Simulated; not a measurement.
One change: `C[Se][Ga]([F])[F]` becomes `[F][Ga]([F])[SH]`.

PBE0-D4/def2-TZVP geometries, multiplicity 1. Each molecule was computed in one conformer, which needn't be the lowest.

Scalar relativity is left out up to krypton.

```
                           property  `C[Se][Ga]([F])[F]`
HOMO energy (B3LYP/def2-TZVPP) / eV                -7.34
 LUMO energy (PBE0/def2-TZVPP) / eV                -1.53
HOMO–LUMO gap (PBE/def2-TZVPP) / eV                 3.95
LUMO energy (B3LYP/def2-TZVPP) / eV                -1.88
  HOMO energy (PBE/def2-TZVPP) / eV                -6.40
 HOMO energy (PBE0/def2-TZVPP) / eV                -7.56
```

Give the same properties after the change, and the shifts. (Best estimate.)

The calculation gave: 
```tsv
property	`[F][Ga]([F])[SH]`	shift
HOMO energy (B3LYP/def2-TZVPP) / eV	-8.37	-1.03
LUMO energy (PBE0/def2-TZVPP) / eV	-1.66	-0.13
HOMO–LUMO gap (PBE/def2-TZVPP) / eV	4.72	0.77
LUMO energy (B3LYP/def2-TZVPP) / eV	-2.03	-0.15
HOMO energy (PBE/def2-TZVPP) / eV	-7.34	-0.94
HOMO energy (PBE0/def2-TZVPP) / eV	-8.62	-1.06
```

With PBE0 the HOMO falls by 1.06 eV and the LUMO falls by 0.13 eV, so the gap widens by about 0.93 eV. PBE moves the HOMO by -0.94 eV and ωB97M-V by -1.11 eV. The zero-point energy changes by -75.1 kJ/mol with -9 modes.

B3LYP here is the variant with VWN-RPA as its local correlation; programs differ in this.

Spin–orbit coupling is left out; it splits and shifts lone-pair levels of the heavy atoms by tenths of an eV.

Positive LUMOs are unbound, so they and the gaps depend on the basis.

Wall times of runs on species here (5 to 8 atoms): PBE0-D4/def2-TZVPP single point (2 runs), 2.1 to 4.6 s each; B97M-V/def2-TZVPP single point (2 runs), 4.6 to 13 s each; wB97M-V/def2-TZVPP single point (2 runs), 7.5 to 16 s each; PBE0-D4/def2-TZVP relaxation (2 runs), 18 to 43 s each; PBE0-D4/def2-TZVP vibrational analysis (2 runs), 53 s to 3 min each. They ran on 2 to 4 threads of Arm Neoverse V1 (where recorded). Some hosts were shared, so the times are rough. The program was a development build.
